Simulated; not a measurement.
Mg3+, 9 electrons, occupied as [He] 2s1.75 2p5 3d0.25 (fractional occupations, a model configuration).

Calculated with a radial shooting solver on a logarithmic mesh with Libxc functionals: scalar-relativistic Kohn-Sham, PBEsol, spin-polarised, spherical densities, finite nucleus; open shells are filled with parallel spins first; Fermi nuclear charge, rms radius 3.057 fm.

Energy parts (hartree):
total: -195.02714
kinetic: 195.28429
electron-nucleus: -450.92691
Hartree: 74.99313
exchange-correlation: -14.37765

Orbitals (lengths in bohr, moments of r in powers of bohr; r(max) is where P^2 peaks):
| orbital | occ. | eigenvalue (hartree) | r(max) |
|---|---|---|---|
| 1s up | 1 | -48.56220 | 0.08519 |
| 1s down | 1 | -48.49911 | 0.08516 |
| 2s up | 1 | -4.95783 | 0.5353 |
| 2s down | 0.75 | -4.83017 | 0.5374 |
| 2p up | 3 | -3.76640 | 0.4600 |
| 2p down | 2 | -3.63235 | 0.4628 |
| 3d up | 0.25 | -0.67945 | 2.282 |

The highest occupied level is 3d up at -18.489 eV. The density falls to 0.001 e/bohr^3 at r = 2.70 bohr. Spin moment in Bohr magnetons: 1.5. The spin density at the nucleus is 9.45 e/bohr^3 (1s -0.59, 2s 10.05). Summed over all electrons, <r^2> = 5.602 bohr^2, which gives a Langevin (diamagnetic) susceptibility term of -4.44 x 10^-6 cm^3/mol.

Cost: the calculation behind this took 0.1 s (wall time) on one thread (processor not recorded).
